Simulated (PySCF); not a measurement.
One of the candidates below gave these computed data.

All candidates are C9H14.

| technique | computed result |
| --- | --- |
| Dipole | 0.39 D [wB97X-D/def2-SVPD] |
| 1H NMR | chemical shifts (computed TMS as zero) by class: 6.53 (1 H), 5.51 (1 H), 5.39 (1 H), 5.32 (1 H), 5.20 (1 H), 2.33 (1 H), 1.80 (2 H), 1.70 (2 H), 1.60 (2 H), 1.16 (2 H) ppm [GIAO PBE0/pcSseg-1] |
| Rotational structure | rotational constants A, B, C: 2.760, 1.140, 0.910 GHz [PBE0-D3(BJ)/def2-SVP] |
| Polarisability | 107.2 au [wB97X-D/def2-SVPD] |
| 13C NMR | chemical shifts (computed TMS as zero) by class: 157.3 (1 C), 148.7 (1 C), 121.4 (1 C), 120.2 (1 C), 42.8 (1 C), 34.0 (2 C), 25.5 (2 C) ppm [GIAO PBE0/pcSseg-1] |
| Valence photoelectron | vertical ionisation energy: 8.50 eV [ΔSCF wB97X-D/def2-SVPD] |
| Triplet | lowest triplet excitation (Tamm–Dancoff): 3.30 eV [TDA wB97X-D/def2-SVPD] |
| UV, first state | lowest singlet excitation: 5.77 eV (215 nm, f = 0.514) [TDDFT wB97X-D/def2-SVPD] |

Electronic properties: PySCF, gas phase, density fitting. Levels stand in brackets. One conformer (not necessarily the lowest) at the PBE0-D3(BJ)/def2-SVP geometry, without solvent, vibrations or thermal averaging. NMR values are class means; diastereotopic atoms form classes of their own.

Problem. Which candidate is it?
A. `C=CC(=C)C1CCCC1`
B. `CC1=C(C)C(C)=C(C)C1`
C. `C=C[C@@H]1[C@H]2CCCC[C@@H]12`

Solution. A. It is `C=CC(=C)C1CCCC1`. Numbering: `[CH2:1]=[CH:2][C:3](=[CH2:4])[CH:5]1[CH2:6][CH2:7][CH2:8][CH2:9]1`. Its formula, C9H14, gives 3 degrees of unsaturation: 1 ring and 2 π bonds in the structure found. 9 carbons fall into 7 classes; from least to most shielded: fully substituted alkene carbon [C3] (157.3 ppm), alkene CH carbon [C2] (148.7 ppm), terminal =CH2 carbon [C4] (121.4 ppm), terminal =CH2 carbon [C1] (120.2 ppm), allylic carbon [C5] (42.8 ppm), ring CH2 carbon [C6/C9] (34.0 ppm, 2 C, up to 2.5 ppm apart in this geometry), ring CH2 carbon [C7/C8] (25.5 ppm, 2 C). Hydrogen classes from least to most shielded: 1 H on an alkene CH carbon, C2 (6.53 ppm), 1 H on a terminal =CH2 carbon, C1 (5.51 ppm), 1 H on a terminal =CH2 carbon, C1 (5.39 ppm), 1 H on a terminal =CH2 carbon, C4 (5.32 ppm), 1 H on a terminal =CH2 carbon, C4 (5.20 ppm), 1 H on an allylic carbon, C5 (2.33 ppm), 2 H on 2 ring CH2 carbons, C6/C9 (1.80 ppm, a mean of values up to 0.6 ppm apart in this geometry), 2 H on 2 ring CH2 carbons, C7/C8 (1.70 ppm), 2 H on 2 ring CH2 carbons, C7/C8 (1.60 ppm), 2 H on 2 ring CH2 carbons, C6/C9 (1.16 ppm, a mean of values up to 0.6 ppm apart in this geometry). The first electron is taken from the HOMO, whose largest Löwdin shares are 0.27 on a terminal =CH2 carbon, 0.22 on a terminal =CH2 carbon, 0.20 on the fully substituted alkene carbon and 0.16 on the alkene CH carbon. The optimised geometry has point group C1 and is an asymmetric top.

The others, at the same levels:
- `C=C[C@@H]1[C@H]2CCCC[C@@H]12` fails: it has 6 carbon classes against 7; its computed 13C shifts are 151.2 (1 C), 112.3 (1 C), 29.5 (2 C), 26.7 (1 C), 26.2 (2 C), 23.5 (2 C) ppm, 1H shifts are 6.70 (1 H), 4.94 (1 H), 4.69 (1 H), 1.80 (2 H), 1.61 (2 H), 1.14 (2 H), 1.02 (2 H), 0.92 (2 H), 0.61 (1 H) ppm and lowest singlet excitation is 6.40 eV (194 nm, f = 0.375) (against 5.77 eV).
- `CC1=C(C)C(C)=C(C)C1` fails: it has 5 carbon classes against 7; its computed 13C shifts are 143.8 (2 C), 139.1 (2 C), 50.6 (1 C), 14.9 (2 C), 12.8 (2 C) ppm, 1H shifts are 2.52 (2 H), 1.98 (6 H), 1.85 (6 H) ppm and rotational constant A is 2.209 GHz (against 2.760 GHz).

Wall-clock times with 23 atoms in the input: PBE0/pcSseg-1 NMR shielding (3 runs), 44 to 62 s each; PBE0-D3(BJ)/def2-SVP geometry optimisation (2 runs), 91 to 98 s each; TDDFT wB97X-D/def2-SVPD (2 runs), 3.2 to 5 min each. They ran on one thread (processor not recorded). Each time covers all that its run computed.
